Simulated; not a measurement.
Reactions of F$_{2}$H$_{5}$NSi$_{2}$, SMILES `F[SiH2]N[SiH2]F`.

Gas-phase electronic energies from the program, PBE0-D4/def2-TZVP geometries. CCSD(T)/CBS is the MP2 limit (def2-TZVPP, def2-QZVPP) plus CCSD(T) − MP2 in def2-TZVPP, frozen cores. This one scheme is used for every species, atoms too. For atomizations the MP2-based limit and the directly extrapolated one differ by several kJ/mol either way, and by 10 to 25 for some Ge, Se and Sn compounds, so smaller differences from it don't rank the levels. No spin–orbit coupling; open shells (•) take unrestricted orbitals. Spin–orbit coupling would lower the free atoms: a little for F, Si. Each species was taken in one conformer, which may not be the lowest.

```json
{"reaction": "`F[SiH2]N[SiH2]F` → 2 F• + 5 H• + N• + 2 Si•", "HF/CBS(def2) (eV)": "27.98"}
{"reaction": "`F[SiH2]N[SiH2]F` + `BN` → `BN[SiH2]F` + `N[SiH2]F`", "HF/CBS(def2) (eV)": "0.14"}
{"reaction": "`F[SiH2]N[SiH2]F` → `N[SiH2]F` + `F[SiH]`", "HF/CBS(def2) (eV)": "2.85"}
{"reaction": "`F[SiH2]N[SiH2]F` → `F[SiH](F)N[SiH3]`", "HF/CBS(def2) (eV)": "-0.08"}
{"reaction": "`F[SiH2]N[SiH2]F` + HCl → `F[SiH2]N[SiH2]Cl` + H–F", "HF/CBS(def2) (eV)": "0.61"}
{"reaction": "`F[SiH2]N[SiH2]F` + `CO[SiH](F)S` → `CO[SiH](F)S[SiH2]F` + `N[SiH2]F`", "HF/CBS(def2) (eV)": "0.18"}
{"reaction": "`F[SiH2]N[SiH2]F` + CH₄ → `C[SiH2]N[SiH2]F` + H–F", "HF/CBS(def2) (eV)": "1.84"}
{"reaction": "`F[SiH2]N[SiH2]F` + PH₃ → `F[SiH2]P` + `N[SiH2]F`", "HF/CBS(def2) (eV)": "0.73"}
{"reaction": "`F[SiH2]N[SiH2]F` + H₂O → `O[SiH2]N[SiH2]F` + H–F", "HF/CBS(def2) (eV)": "0.53"}
{"reaction": "`F[SiH2]N[SiH2]F` + `O=CO` → `O=CO[SiH2]F` + `N[SiH2]F`", "HF/CBS(def2) (eV)": "-0.28"}
```

Task: Give the CCSD(T)/CBS values in the same order. (Estimate.)

Result: Computed: 37.80, 0.17, 2.89, -0.06, 0.44, 0.03, 1.57, 0.60, 0.45, -0.20 eV.

Largest T1 diagnostic: 0.016, for `O=CO`.

Wall-clock times of runs on species here (2 to 13 atoms): PBE0-D4/def2-TZVPP single point (19 runs), 0.15 to 3.6 s each on 2 to 4 threads, plus one NVIDIA H100 GPU for one of the runs; PBE0-D4/def2-TZVP vibrational analysis (16 runs), 0.8 s to 2.5 min each on 2 to 4 threads. They ran on various AMD EPYC, Arm Neoverse and Intel Xeon processors (where recorded). Some hosts and some GPUs were shared, and the program was a development build.
